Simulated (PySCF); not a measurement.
## SiGe3H9O3F

SiGe3H9O3F is a molecule, neutral, singlet. The structure, one conformer, was relaxed in the gas phase by PBE0-D3(BJ)/def2-SVP. No frequency run checks that it is a minimum.

SMILES: F[Si]([O][GeH3])([O][GeH3])[O][GeH3]

Coordinates in Å:
```
Si1     0.039   -0.012   -0.905
O2     -1.488   -0.377   -0.453
Ge3    -2.192   -1.893    0.184
O4      0.445    1.485   -0.393
Ge5    -0.570    2.825    0.218
O6      1.089   -1.120   -0.324
Ge7     2.726   -0.922    0.370
F8      0.114   -0.036   -2.517
H9     -1.800   -3.052   -0.745
H10    -3.708   -1.653    0.186
H11    -1.656   -2.109    1.608
H12     0.376    4.030    0.304
H13    -1.719    3.071   -0.772
H14    -1.102    2.429    1.606
H15     3.279   -2.348    0.491
H16     2.586   -0.255    1.748
H17     3.570   -0.062   -0.585
```

Shieldings: GIAO PBE0/pcSseg-1. Shifts are against computed references at the same level: H TMS (σ 31.27 ppm), Si TMS (σ 352.0 ppm). Core levels by delta-SCF with SCAN, pcX-2 on the ionised atom and pcseg-1 elsewhere, spin-free X2C (2p3/2 is the spin-free 2p value less a third of a first-order spin-orbit splitting); from the vacuum level, for chosen atoms.

Give the NMR and core-level values of the distinct atoms.


| atoms | bonded to | σ (ppm) | δ (ppm) | core level (eV) |
| --- | --- | --- | --- | --- |
| Si1 | 1 F + 3 O | 435.3 | -83.3 | 2p3/2 108.39 |
| O2 O4 O6 | 1 Ge + 1 Si | 307.1 | - | 1s 537.54 |
| Ge3 | 1 O + 3 H | 1408.8 | - | - |
| Ge5 Ge7 | 1 O + 3 H | 1408.9 | - | - |
| F8 | 1 Si | 328.6 | - | 1s 691.91 |
| H9 H10 H11 | 1 Ge | 26.13 | 5.14 | - |
| H12 H13 H14 | 1 Ge | 26.13 | 5.13 | - |
| H15 H16 H17 | 1 Ge | 26.13 | 5.13 | - |

Values are those of this one static structure, with the three H of a rotating XH3 group averaged; atoms that internal rotation interchanges would show their mean in an NMR spectrum.

By CAM-B3LYP/def2-SVPD (TDDFT singlets, Tamm-Dancoff triplets, ionisation by delta-SCF), where does absorption start, and what does vertical ionisation take?

The lowest singlet lies at 7.33 eV (f 0.003), the strongest of the first 6 at 7.78 eV (f 0.018), the lowest triplet at 6.96 eV; vertical ionisation takes 10.82 eV.

Shieldings and excitations lack spin-orbit coupling, which matters at and next to atoms heavier than Zn.

Time and hardware: 3 timed runs behind this (inputs of 17 atoms) took 97 s to 18 min of wall time each, on one thread of Arm Neoverse N1. For example: PBE0/pcSseg-1 NMR shielding, 2.4 min; TDDFT CAM-B3LYP/def2-SVPD, 18 min. Each time covers all that its run computed. The hosts were shared with other jobs, which can slow a run.
